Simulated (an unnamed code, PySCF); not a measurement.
Energy difference 4 R1 + R2 → P1, each structure at its B3LYP-D3(BJ)/def2-TZVP stationary point, reached from a drawn start (curvature not checked).
P1, ClH9O4 (SMILES O.O.O.[Cl-].[OH3+]) (charge 0, multiplicity 1):
| atom | x (Å) | y (Å) | z (Å) |
|---|---|---|---|
| O | 0.0192 | -0.0137 | -1.4487 |
| H | 0.9683 | -0.0371 | -1.0331 |
| H | -0.4209 | 0.7980 | -0.9970 |
| H | -0.4562 | -0.8303 | -1.0359 |
| O | 2.1456 | -0.1312 | -0.0818 |
| H | 1.6641 | -0.1495 | 0.7894 |
| H | 2.7881 | 0.5844 | -0.0315 |
| O | -0.8419 | 1.8655 | 0.0267 |
| H | -0.6284 | 1.3793 | 0.8717 |
| H | -1.7339 | 2.2165 | 0.1120 |
| O | -0.9638 | -1.9037 | -0.0759 |
| H | -0.7176 | -1.4902 | 0.7965 |
| H | -1.8811 | -2.1876 | -0.0139 |
| Cl | 0.0588 | -0.1006 | 2.1218 |
R1: H2O (SMILES O), charge 0, multiplicity 1.
R2: HCl (SMILES Cl), charge 0, multiplicity 1.

P less R. No zero-point or thermal terms. One arrangement of each flexible species, with no search for the lowest. No counterpoise correction.

Correlated levels freeze the cores.

Codes used: unnamed code (Gaussian orbitals); PySCF for the D3/D4 terms. All values are computed, each at the level named.

```tsv
level	reaction energy (kcal/mol)
HF/aug-cc-pV(D+d)Z	-15.04
PBE/def2-TZVPPD	-40.78
PBE-D3(BJ)/def2-TZVPPD	-45.35
r2SCAN/def2-TZVPPD	-42.50
CAM-B3LYP/def2-TZVPPD	-37.99
B2PLYP/def2-TZVPPD	-33.83
MP2/aug-cc-pV(T+d)Z	-38.12
SCS-MP2/aug-cc-pV(Q+d)Z	…
CCSD(T)/aug-cc-pV(D+d)Z	…
```

Problem. What belongs in the gaps?

Solution. 
- SCS-MP2/aug-cc-pV(Q+d)Z, reaction energy (kcal/mol): -31.20
- CCSD(T)/aug-cc-pV(D+d)Z, reaction energy (kcal/mol): -34.50

The unnamed code is a quantum-chemistry and plane-wave program.
